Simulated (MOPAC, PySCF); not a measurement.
[Ta(=O)(OCH3)3], neutral singlet in the gas phase. 

Z-matrix (Å, degrees):
```
Ta
O 1 1.7499
O 1 1.9165 2 107.49
C 3 1.4090 1 143.99 2 1.18
H 4 1.1125 3 110.01 1 -122.96
H 4 1.1125 5 108.09 3 120.22
H 4 1.1134 5 108.48 6 117.42
O 1 1.9168 2 107.33 3 -119.79
C 8 1.4090 1 143.72 2 0.09
H 9 1.1125 8 110.07 1 -119.09
H 9 1.1125 10 108.10 8 120.18
H 9 1.1135 10 108.48 11 117.44
O 1 1.9171 2 107.23 8 -120.26
C 13 1.4091 1 143.56 2 -0.52
H 14 1.1124 13 110.06 1 120.71
H 14 1.1125 15 108.10 13 -120.20
H 14 1.1135 15 108.48 16 -117.43
```
Charge 0, multiplicity 1.

All levels are single points at this geometry (BP86-D3(BJ)/def2-SVP); Pople sets use spherical d functions. Orbital energies aren't observables, and empty levels follow the basis.

B3LYP-D3(BJ)/def2-TZVP in PySCF gives dipole (D) = 1.33.

Task: Estimate the dipole (D) from each of these levels: PBE-D3(BJ)/def2-TZVP in PySCF; TPSSh-D3(BJ)/def2-TZVP in PySCF; B3LYP/6-311+G** (LANL2DZ on Ta) in PySCF; B3LYP/LANL2DZ in PySCF; BP86/6-31G* (LANL2DZ on Ta) in PySCF; PBE/6-31G* (LANL2DZ on Ta) in PySCF; HF/6-31G* (LANL2DZ on Ta) in PySCF; PM6 in MOPAC.

Result: 
```json
[
 {"level": "PBE-D3(BJ)/def2-TZVP in PySCF", "dipole (D)": "1.23"},
 {"level": "TPSSh-D3(BJ)/def2-TZVP in PySCF", "dipole (D)": "1.32"},
 {"level": "B3LYP/6-311+G** (LANL2DZ on Ta) in PySCF", "dipole (D)": "0.99"},
 {"level": "B3LYP/LANL2DZ in PySCF", "dipole (D)": "0.68"},
 {"level": "BP86/6-31G* (LANL2DZ on Ta) in PySCF", "dipole (D)": "0.89"},
 {"level": "PBE/6-31G* (LANL2DZ on Ta) in PySCF", "dipole (D)": "0.88"},
 {"level": "HF/6-31G* (LANL2DZ on Ta) in PySCF", "dipole (D)": "1.30"},
 {"level": "PM6 in MOPAC", "dipole (D)": "1.01"}
]
```
